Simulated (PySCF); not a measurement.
Circular dichroism: `F[C@H]([SiH3])[C@H]1CC[SiH2]1`, C4H11FSi2

Geometry (Å), atoms numbered from 1 in this order:
```xyz
18

F     0.8324   -0.8547   -1.6088
C     1.1650    0.1444   -0.6853
Si    2.6950   -0.4621    0.2987
C    -0.0478    0.4508    0.1686
C    -1.2566    1.0457   -0.5893
C    -2.3943    0.2211    0.0437
Si   -1.1348   -1.0036    0.7957
H     1.4168    1.0159   -1.3070
H     2.2758   -1.5732    1.1518
H     3.1697    0.6659    1.1022
H     3.7129   -0.8839   -0.6609
H     0.2765    1.1200    0.9690
H    -1.3679    2.1241   -0.4696
H    -1.1737    0.8286   -1.6539
H    -3.1140   -0.1564   -0.6782
H    -2.9466    0.7959    0.7848
H    -1.1456   -1.2082    2.2462
H    -0.9714   -2.2642    0.0805
```

Level of theory: PySCF 2.14.0, TDDFT CAM-B3LYP/def2-SVPD circular dichroism and optical rotation, one conformer, gas phase. Geometry: GFN2-xTB.

The molecule is flexible and this is one conformer; a measurement averages over conformers.

(1) What are the CIP labels of the stereocentres?

(2) Which excitations and rotatory strengths does the calculation give?

## Answers

(1) C2 R, C4 R.

(2) Rotatory strengths R in 10⁻⁴⁰ esu² cm², velocity form and length form (origin at the centre of mass); f in length form.
| state | E (eV) | λ (nm) | f | R (velocity) | R (length) | main |
| --- | --- | --- | --- | --- | --- | --- |
| 1 | 6.89 | 180 | 0.026 | -5.4 | -6.4 | HOMO→LUMO 0.85 |
| 2 | 7.29 | 170 | 0.037 | +0.8 | +1.0 | HOMO−1→LUMO 0.78 |
| 3 | 7.42 | 167 | 0.053 | -12.2 | -13.0 | HOMO→LUMO+1 0.61, HOMO→LUMO+2 0.09 |
| 4 | 7.62 | 163 | 0.002 | +3.2 | +3.5 | HOMO−1→LUMO+1 0.62, HOMO−1→LUMO+2 0.10 |
| 5 | 7.74 | 160 | 0.002 | -11.0 | -12.0 | HOMO−2→LUMO 0.42, HOMO→LUMO+3 0.28 |
| 6 | 7.88 | 157 | 0.009 | +22.1 | +21.3 | HOMO→LUMO+5 0.48, HOMO→LUMO+4 0.13 |
| 7 | 8.09 | 153 | 0.009 | +26.7 | +26.4 | HOMO−3→LUMO 0.28, HOMO→LUMO+4 0.16 |
| 8 | 8.14 | 152 | 0.120 | -60.1 | -55.3 | HOMO→LUMO+2 0.41, HOMO→LUMO+1 0.12 |
| 9 | 8.17 | 152 | 0.040 | -60.7 | -60.7 | HOMO−3→LUMO 0.15, HOMO→LUMO+3 0.15 |
| 10 | 8.26 | 150 | 0.011 | -5.5 | -7.2 | HOMO−1→LUMO+3 0.18, HOMO−2→LUMO+1 0.15 |
| 11 | 8.27 | 150 | 0.013 | -5.0 | -3.9 | HOMO−1→LUMO+5 0.29, HOMO−1→LUMO+3 0.13 |
| 12 | 8.32 | 149 | 0.008 | -36.9 | -36.9 | HOMO−1→LUMO+5 0.20, HOMO−1→LUMO+3 0.12 |

Among the states computed, the strongest CD band (largest |R|) is state 9. The largest dissymmetry factor in size, g = 4R/(D+G), with D and G the electric and magnetic dipole strengths, is -0.059 for state 5 (velocity form, f = 0.002), among bands with |R| over 0.5. The mirror image has the same energies and oscillator strengths and all R with the opposite sign.

Run time: the PySCF run behind this (18 atoms in its input) needed 2.3 min on one thread of Arm Neoverse V1, with a peak memory of 1.1 GiB. The host was shared with other jobs, which can slow a run.
